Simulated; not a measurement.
The numbers below are computed, except where a source is named.
Effect of the nuclear size on the francium ion Fr+, [Rn]. Code: a radial shooting solver on a logarithmic mesh with Libxc functionals. Model: Dirac Kohn-Sham, PBE, spin-unpolarised, spherical densities, finite nucleus; Fermi nuclear charge, rms radius 5.6951 fm. The rms radius is varied about that value; shifts are against it.

rms radius (fm),total energy shift (eV),density at nucleus (e/bohr^3),1s1/2 shift (meV),2s1/2 shift (meV),5p1/2 shift (meV),6s1/2 shift (meV),6p1/2 shift (meV),6p3/2 shift (meV),7s1/2 (empty) shift (meV)
4.932,-55.7,4.39e+06,-21900,-3500,-0.344,-7.93,0.235,0.694,-1.05
5.3705,-24.2,4.208e+06,-9510,-1520,-0.151,-3.45,0.102,0.301,-0.455
5.6951,0,4.087e+06,0.000,0.000,0.000,0.000,0.000,0.000,0.000
5.9229,17.4,4.008e+06,6840,1090,0.111,2.48,-0.073,-0.217,0.327
6.4469,58.7,3.842e+06,23100,3690,0.380,8.36,-0.245,-0.732,1.10

Slopes of the eigenvalues against <r^2> in GHz/fm^2, as finite differences over the two radii next to the reference (eigenvalue slopes, not the field-shift constants of lines): 1s1/2 634000, 2s1/2 101000, 5p1/2 10.2, 6s1/2 230, 6p1/2 -6.77, 6p3/2 -20.1, 7s1/2 (empty) 30.3.

Timing: 5 timed runs behind this needed 0.2 to 0.21 s of wall time each (median 0.21 s), on one thread (processor not recorded).
